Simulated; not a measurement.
Kinetic energies: the exact non-interacting value of the Kohn-Sham orbitals and orbital-free approximations, in hartree. Species: Sr+ [Kr] 5s1; Ge4+ [Ar] 3d10; Mo+ [Kr] 4d5; Og [Rn] 5f14 6d10 7s2 7p6; Bh [Rn] 5f14 6d5 7s2. Calculated with a radial shooting solver on a logarithmic mesh with Libxc functionals: non-relativistic Kohn-Sham, PBE, spin-polarised, spherical densities, point nucleus. Every spin shell is full or empty, so the densities are truly spherical. Functionals are evaluated on that one density, not self-consistently.

exact: Sr+ 3131.10; Ge4+ 2071.59; Mo+ 3975.02; Og 46322.7; Bh 36733.1
Thomas-Fermi: Sr+ 2950.8; Ge4+ 1943.5; Mo+ 3753.5; Og 44434; Bh 35194
von Weizsacker: Sr+ 1425.6; Ge4+ 1002.3; Mo+ 1750.8; Og 14386; Bh 11786
TF + vW: Sr+ 4376.3; Ge4+ 2945.9; Mo+ 5504.3; Og 58819; Bh 46981
TF + vW/9: Sr+ 3109.2; Ge4+ 2054.9; Mo+ 3948.1; Og 46032; Bh 36504
revAPBEK: Sr+ 3141.7; Ge4+ 2077.1; Mo+ 3988.5; Og 46392; Bh 36797
Thakkar: Sr+ 3116.1; Ge4+ 2060.8; Mo+ 3955.1; Og 45910; Bh 36422
Pearson: Sr+ 3099.1; Ge4+ 2046.3; Mo+ 3936.5; Og 45979; Bh 36459
LKT: Sr+ 3799.4; Ge4+ 2545.8; Mo+ 4791.8; Og 52693; Bh 41977
PG1: Sr+ 3658.6; Ge4+ 2447.3; Mo+ 4618.7; Og 51268; Bh 40810
DePristo-Kress: Sr+ 3129.2; Ge4+ 2068.5; Mo+ 3972.6; Og 46223; Bh 36662
Ernzerhof: Sr+ 3119.5; Ge4+ 2062.9; Mo+ 3960.4; Og 46111; Bh 36570

Timing: 5 timed runs behind this took 0.23 to 0.53 s of wall time each (median 0.29 s), on one thread (processor not recorded).
